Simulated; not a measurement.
`COB(S)Cl` + `CC(C)N` → `COB(N)S` + `CC(C)Cl`  (formal exchange of groups at a B–Cl bond)

Calculated with an electronic-structure code (gas phase, PBE0-D4/def2-TZVP geometries, no zero-point term in ΔE). CBS: MP2 limit from def2 TZ/QZ plus the TZ coupled-cluster correction, frozen cores. This one scheme is used for every species. DFT in def2-TZVPP. B3LYP here is the variant with VWN-RPA as its local correlation; programs differ in this. Each species was taken in one conformer, which may not be the lowest.

Is it downhill or uphill in electronic energy at CCSD(T)/CBS, and by how much? (Estimate.)

The program gave: Downhill: ΔE = -0.25 eV.

What do these levels give: PBE-D4, r2SCAN-D4, PBE0-D4, ωB97M-V, B2PLYP, PBE, B3LYP, MP2/def2-TZVPP, SCS-MP2/def2-TZVPP, HF/def2-QZVPP, MP2/CBS(def2), CCSD/CBS(def2)? (Estimate.)

The program gave: PBE-D4 -0.24, r2SCAN-D4 -0.25, PBE0-D4 -0.25, ωB97M-V -0.25, B2PLYP -0.25, PBE -0.23, B3LYP -0.28, MP2/def2-TZVPP -0.21, SCS-MP2/def2-TZVPP -0.22, HF/def2-QZVPP -0.28, MP2/CBS(def2) -0.25, CCSD/CBS(def2) -0.26 eV.

Largest T1 diagnostic among the species: 0.012.

In def2-TZVPP, CCSD(T) changes the Hartree–Fock value by +0.06 eV (the triples alone add +0.01 eV) and MP2 changes it by +0.07 eV.

Wall times of runs on species here (9 to 13 atoms): PBE-D4/def2-TZVPP single point (4 runs), 2.1 to 3.8 s each; PBE0-D4/def2-TZVP vibrational analysis (3 runs), 1.7 to 3.4 min each. They ran on 2 to 4 threads of various AMD EPYC and Arm Neoverse processors. The hosts were shared with other jobs. The program was a development build.
